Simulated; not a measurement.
Reactions of `C[NH][Al]([OH])[SH]`.

Calculated with an electronic-structure code (gas phase, PBE0-D4/def2-TZVP geometries, no zero-point term in ΔE). CBS: MP2 limit from def2 TZ/QZ plus the TZ coupled-cluster correction, frozen cores. This one scheme is used for every species. Triplets are unrestricted, without spin–orbit coupling. def2 core potentials past Kr. For Sn outer-core shells are correlated without core-valence functions, which leaves a few kJ/mol of doubt a bond. One conformer a species, not always the lowest.

**Question.** Order these by ΔE at CCSD(T)/CBS, lowest first. (Estimate.)
A. `C[NH][Al]([OH])[SH]` + `O[SiH3]` → `[OH][Al]([SH])[O][SiH3]` + CH₃NH₂
B. `C[NH][Al]([OH])[SH]` + H₂ → `C[NH][AlH][OH]` + H₂S
C. `C[NH][Al]([OH])[SH]` + H₂ → `C[NH][AlH][SH]` + H₂O
D. `C[NH][Al]([OH])[SH]` + NH₃ → `C[NH][Al]([NH2])[OH]` + H₂S
E. `C[NH][Al]([OH])[SH]` + `CC(N)=S` → `[NH2][Al]([OH])[SH]` + `CNC(C)=S`
F. `C[NH][Al]([OH])[SH]` → `[CH2]` (triplet) + `[NH2][Al]([OH])[SH]`
G. `C[NH][Al]([OH])[SH]` + `[CH3][SnH]([OH])[OH]` → `C[O][SnH]([CH3])[OH]` + `[NH2][Al]([OH])[SH]`
H. `C[NH][Al]([OH])[SH]` + H–F → `[OH][Al]([F])[SH]` + CH₃NH₂

**Answer.** H (-93.4 kJ/mol), A (-73.3 kJ/mol), E (-18.0 kJ/mol), G (+19.5 kJ/mol), D (+31.2 kJ/mol), B (+92.7 kJ/mol), C (+110.5 kJ/mol), F (+391.3 kJ/mol).

Largest T1 diagnostic: 0.016, for `CC(N)=S`.

Wall times of runs on species here (2 to 13 atoms): PBE0-D4/def2-TZVP relaxation (19 runs), 0.15 s to 2.2 min each on 2 to 4 threads, plus one NVIDIA H100 GPU for one of the runs; PBE0-D4/def2-TZVP vibrational analysis (16 runs), 0.15 s to 10 min each on 2 to 4 threads. They ran on various AMD EPYC and Arm Neoverse processors (where recorded). Some hosts and some GPUs were shared with other jobs. The program was a development build.
